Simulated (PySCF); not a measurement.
**Removing the step error of a finite difference**

System: C3H7AlClF (SMILES C[CH](C)[Al]([F])[Cl]), singlet, at a GFN2-xTB geometry (such geometries of metal compounds can be far from the true shape). Level: PySCF with B3LYP/6-31G, polarisability. Sums are taken with unrounded values, so a last digit can differ.

Second differences of the energy in a field along z gave a polarisability along z of 71.418 bohr³ at step 0.005 and 76.490 bohr³ at step 0.05 (atomic units).

Problem. Extrapolate to zero step.

Solution. The leading error of a symmetric difference goes as h², so A(h) = A0 + c h². Then c = (76.490 - (71.418))/(0.05² - 0.005²) = 2050 (atomic units) and A0 = 71.418 - c × 0.005² = 71.367 bohr³. The analytic value from the same program and level is 71.382 bohr³: the smaller step missed it by 0.036, the extrapolation by -0.015.
